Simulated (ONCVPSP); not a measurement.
Debugging a pseudopotential input (actinium (Ac), ONCVPSP 4.0.1)

Command:

```bash
oncvpsp.x < Ac.dat > Ac.out
```

Input:

```
# ATOM AND REFERENCE CONFIGURATION
# atsym  z   nc   nv     iexc    psfile
  Ac 89.00   13    4        3      upf
#
#   n    l    f
    1    0    2.00
    2    0    2.00
    2    1    6.00
    3    0    2.00
    3    1    6.00
    3    2   10.00
    4    0    2.00
    4    1    6.00
    4    2   10.00
    4    3   14.00
    5    0    2.00
    5    1    6.00
    5    2   10.00
    6    0    2.00
    6    1    6.00
    6    2    1.00
    7    0    2.00
#
# PSEUDOPOTENTIAL AND OPTIMIZATION
# lmax
    2
#
#   l,   rc,      ep,       ncon, nbas, qcut
    0    2.55    0.00    3    7    4.30
    1    2.45    0.00    3    7    4.40
    2    3.95    0.00    4    8    4.10
    3    3.75    0.03    3    6    2.60
#
# LOCAL POTENTIAL
# lloc, lpopt,  rc(5),   dvloc0
    4    5    1.80    0.00
#
# VANDERBILT-KLEINMAN-BYLANDER PROJECTORs
# l, nproj, debl
    0    3    3.30
    1    2    2.70
    2    1    0.60
    3    2    1.50
#
# MODEL CORE CHARGE
# icmod, fcfact, rcfact
    0    0.00    0.00
#
# LOG DERIVATIVE ANALYSIS
# epsh1, epsh2, depsh
   -3.00    5.00    0.02
#
# OUTPUT GRID
# rlmax, drl
    6.00    0.01
#
# TEST CONFIGURATIONS
# ncnf
    4
# nvcnf
#   n    l    f
    4
    6    0    2.00
    6    1    6.00
    6    2    1.00
    7    0    1.00
#
    4
    6    0    2.00
    6    1    6.00
    6    2    1.00
    7    0    0.00
#
    4
    6    0    2.00
    6    1    6.00
    6    2    0.00
    7    0    0.00
#
    4
    6    0    2.00
    6    1    6.00
    6    2    1.00
    7    0    1.50
#
```

This is an input that runs to its end, with one change: lmax lowered by one with the lists unchanged. The unchanged file is no sound one. Note: no bound ghost flagged; GHOST(+) flagged for s at 103.0 eV, p at 113.3 eV.

Question: How does the run end?

Answer: The program refuses the input: "Read ERROR, input data file line 32".

```
ONCVPSP  (Optimized Norm-Conservinng Vanderbilt PSeudopotential)
scalar-relativistic version 4.0.1

Read ERROR, input data file line  32
Program will stop
```
